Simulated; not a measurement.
Species: Sc8+. Configuration: [He] 2s2 2p(1/2: 1, 3/2: 4) 3s2 3p(1/2: 2, 3/2: 0) (not the ground configuration).

Method: Dirac Kohn-Sham, PBE, spin-unpolarised, spherical densities, finite nucleus; Fermi nuclear charge, rms radius 3.5459 fm; computed with a radial shooting solver on a logarithmic mesh with Libxc functionals.

Energy parts (hartree):
total: -726.58782
kinetic: 733.32488
electron-nucleus: -1637.79073
Hartree: 210.49386
exchange-correlation: -32.61583

Orbitals (lengths in bohr, moments of r in powers of bohr):
| orbital | occ. | eigenvalue (hartree) | <1/r> |
|---|---|---|---|
| 1s1/2 | 2 | -170.0612 | 20.78 |
| 2s1/2 | 2 | -24.69556 | 4.413 |
| 2p1/2 | 1 | -21.83949 | 4.347 |
| 2p3/2 | 4 | -21.65738 | 4.297 |
| 3s1/2 | 2 | -7.32235 | 1.550 |
| 3p1/2 | 2 | -6.48292 | 1.482 |
| 3p3/2 | 0 | -6.45175 | 1.472 |

The highest occupied level is 3p1/2 at -176.41 eV. The density falls to 0.001 e/bohr^3 at r = 2.11 bohr. Summed over all electrons, <r^2> = 4.736 bohr^2, which gives a Langevin (diamagnetic) susceptibility term of -3.75 x 10^-6 cm^3/mol.

Cost: the calculation behind this took 0.08 s of wall time on one thread (processor not recorded).
